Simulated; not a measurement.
Question: Valence configurations of neutral polonium. Method: Dirac Kohn-Sham, PBEsol, spin-unpolarised, spherical densities, finite nucleus; open shells fill j = l - 1/2 first; Fermi nuclear charge, rms radius 5.5628 fm; computed with a radial shooting solver on a logarithmic mesh with Libxc functionals. Order these by energy: [Xe] 4f14 5d8 6s2 6p6; [Xe] 4f13 5d9 6s2 6p6; [Xe] 4f14 5d10 6s1 6p5; [Xe] 4f14 5d10 6s1.5 6p4.5; [Xe] 4f13.5 5d10 6s2 6p4.5; [Xe] 4f14 5d9 6s2 6p5; [Hg] 6p4; [Xe] 4f14 5d9.5 6s2 6p4.5.

Answer: From the lowest, in eV above it: [Hg] 6p4 0.000; [Xe] 4f14 5d10 6s1.5 6p4.5 5.912; [Xe] 4f14 5d10 6s1 6p5 11.931; [Xe] 4f14 5d9.5 6s2 6p4.5 13.629; [Xe] 4f14 5d9 6s2 6p5 28.158; [Xe] 4f14 5d8 6s2 6p6 59.903; [Xe] 4f13.5 5d10 6s2 6p4.5 84.691; [Xe] 4f13 5d9 6s2 6p6 208.01. NIST lists [Hg] 6p4 as the ground configuration; this level of theory agrees among the configurations tried. The energies are those of spherical spin-averaged densities, not of single terms.

Time and hardware: 8 timed runs behind this took 0.22 s of wall time each, on one thread (processor not recorded).
